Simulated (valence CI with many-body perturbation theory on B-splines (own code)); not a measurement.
## Which ion has this spectrum?

A relativistic CI+MBPT calculation for an atom or ion with 39 electrons gives these levels (eV):

```tsv
J	Parity	E	g
3/2	even	0.00	0.76
5/2	even	89.80	1.06
3/2	even	93.04	1.15
9/2	even	96.07	1.02
7/2	even	96.43	1.03
1/2	even	96.49	1.77
5/2	even	111.21	1.20
7/2	even	184.82	1.14
9/2	even	188.18	1.13
3/2	even	190.69	1.09
1/2	even	192.60	1.55
5/2	even	192.65	1.34
11/2	even	193.85	1.08
7/2	even	198.85	1.07
```

The energies are calculated, and their last digits are not significant.

Which is it?
A. Cf59+
B. Rf65+
C. Md62+
D. Lr64+

C. Md62+, ground level (4d3/2^3) J=3/2.

Cost: the calculation behind this took 52 s on one thread of Arm Neoverse V2. The host was shared, so the time is rough.
